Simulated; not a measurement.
Results of a calculation; reference values are marked as such.
Cf36+, 62 electrons, occupied as [Kr] 4d10 4f14 5s2.

Code: a radial shooting solver on a logarithmic mesh with Libxc functionals. Model: scalar-relativistic Kohn-Sham, LB94 model potential, spin-polarised, spherical densities, finite nucleus; Fermi nuclear charge, rms radius 5.84 fm (estimated from 0.836 A^(1/3) + 0.57 fm).

Energy parts (eV):
part                   energy
kinetic            1067282.65
electron-nucleus  -2179063.82
Hartree             246344.56
(The LB94 potential has no energy functional, so no total or exchange-correlation energy is given.)

Orbitals (lengths in bohr, moments of r in powers of bohr):
orbital  occ.  eigenvalue (eV)      <r>      <r^2>
1s          2        -137108.4  0.01238  0.0002173
2s          2        -27267.02  0.05189   0.003214
2p          6        -22352.06  0.04925   0.002978
3s          2        -7888.165   0.1339    0.02056
3p          6        -6542.309   0.1395    0.02259
3d         10        -5488.301   0.1272    0.01888
4s          2        -2899.096   0.2864    0.09249
4p          6        -2456.483   0.3100     0.1089
4d         10        -2052.219   0.3179     0.1158
4f         14        -1642.644   0.3037     0.1062
5s          2        -1441.962   0.5400     0.3249
5p          0        -1273.384   0.5855     0.3832
6s          0        -874.3636   0.8765     0.8548

The highest occupied level is 5s at -1442.0 eV. For comparison, the ionisation energy in NIST's Atomic Spectra Database is 1420 eV (theoretical). In exact Kohn-Sham theory the highest level is minus the ionisation energy, but local and semilocal functionals leave it too shallow, through self-interaction and a potential that decays too fast; potentials with the right tail come closer.

Beside tabulated values, note that scalar-relativistic runs lack spin-orbit coupling.

Time and hardware: the calculation behind this took 0.33 s of wall time on one thread (processor not recorded).
